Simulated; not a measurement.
Reactions of C₃H₅FO₂, SMILES `O=CCOCF`.

Gas-phase electronic energies from the program, PBE0-D4/def2-TZVP geometries. CCSD(T)/CBS adds triple-zeta CCSD(T) − MP2 to the extrapolated MP2 energy (def2 sets, frozen cores). This one scheme is used for every species, atoms too. DFT in def2-TZVPP. B3LYP here is the variant with VWN-RPA as its local correlation; programs differ in this. Open shells (•) are unrestricted, without spin–orbit coupling. Spin–orbit coupling would lower the free atoms: a little for C, F, O. One conformer a species, not always the lowest.

```csv
reaction,CCSD/CBS(def2) (kJ/mol),B3LYP-D4 (kJ/mol),PBE0-D4 (kJ/mol),B2PLYP (kJ/mol)
`O=CCOCF` + `CCF` → `FCCCOCF` + `C=O`,21,24,26,25
`O=CCOCF` + H₂O → `O=CCOCO` + H–F,0,4,1,3
`O=CCOCF` → `OC1(O)CC1F`,34,49,22,48
`O=CCOCF` + `CN[SiH3]` → `CN([SiH3])CF` + `O=CCO`,-26,-26,-30,-25
`O=CCOCF` → 3 C• + F• + 5 H• + 2 O•,4400,4481,4509,4444
`O=CCOCF` + `FBF` → `O=CCB(F)F` + `OCF`,-90,-85,-92,-87
`O=CCOCF` → `CC(O)(F)C=O`,-73,-66,-72,-69
`O=CCOCF` + `OCO` → `O=CCOCO` + `OCF`,0,-2,-1,-1
`O=CCOCF` + `C=CN[SiH3]` → `C=CN([SiH3])C=O` + `COCF`,-49,-56,-56,-54
```

**Question.** Give the CCSD(T)/CBS values in the same order. (An estimate is asked.)

**Answer.** The calculation gave: 20, -1, 35, -28, 4484, -89, -76, -1, -53 kJ/mol.

Largest T1 diagnostic: 0.015, for `C=O`.

Wall-clock times of runs on species here: CCSD(T)/def2-TZVPP single point (19 runs), 0.25 s to 5.6 min each. They ran on 2 to 4 threads of various AMD EPYC and Arm Neoverse processors (where recorded), plus one NVIDIA H100 GPU for 2 of the runs. Some shared hosts and GPUs; development build.
